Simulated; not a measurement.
Task: Coulomb parameter of the 4f shell of the holmium ion Ho+ in the model configuration [Xe] 4f9 5d2 6s1, as a second difference U = [E(n + 0.25) + E(n - 0.25) - 2 E(n)] / (0.25)^2 with all orbitals relaxed. "Bare": the charge of the atom changes with n. "Screened": the 5d shell takes up the change at fixed total charge, which measures U(4f,4f) + U(5d,5d) - 2 U(4f,5d). Calculated with a radial shooting solver on a logarithmic mesh with Libxc functionals: scalar-relativistic Kohn-Sham, SCAN, spin-unpolarised, spherical densities, finite nucleus; meta-GGA in the generalised Kohn-Sham scheme; Fermi nuclear charge, rms radius 5.2022 fm. Estimate both.

Result: U(bare) = 17.234 eV, U(screened by 5d) = 5.981 eV, against the Slater integral F0(4f,4f) = 33.492 eV with frozen orbitals.

Cost: 5 timed runs behind this took 0.1 to 0.12 s of wall time each (median 0.11 s), on one thread (processor not recorded).
